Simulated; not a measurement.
The francium ion Fr32+, configuration [Ar] 3d10 4s2 4p5.5 4d10 4f9 5p0.5 (fractional occupations, a model configuration). Calculated with a radial shooting solver on a logarithmic mesh with Libxc functionals: scalar-relativistic Kohn-Sham, SOGGA, spin-polarised, spherical densities, point nucleus; open shells are filled with parallel spins first (spin-orbit coupling, left out, can overturn this in heavy ions).

Normalised radial functions P(r) = r R(r), r in bohr:

```
   r/bohr * 5s up (the largest magnitude, 1.46, reaches the edge; | marks zero)
0.0007532                             | *
 0.001106                             |  *
 0.001637                             |   *
 0.002422                             |    *
 0.003585                             |     *
 0.005263                             |     *
 0.007788                             |     *
  0.01153                             |   *
  0.01706                             *
  0.02504                        *    |
  0.03706                    *        |
  0.05485                       *     |
  0.08118                             |    *
   0.1192                             |            *
   0.1764                             *
    0.261           *                 |
   0.3863                            *|
   0.5672                             |                          *
   0.8394                             |                   *
    1.242                             |  *
    1.838                             *
```

5s up (empty): eigenvalue -1063.7 eV, 4 radial nodes at r = 0.0169, 0.0689, 0.177, 0.393 bohr, <r> = 0.636 bohr, 90 % of the charge inside 0.885 bohr.

The run behind this took 0.25 s on one thread of Arm Neoverse V2. The host was shared with other jobs, which can slow a run.
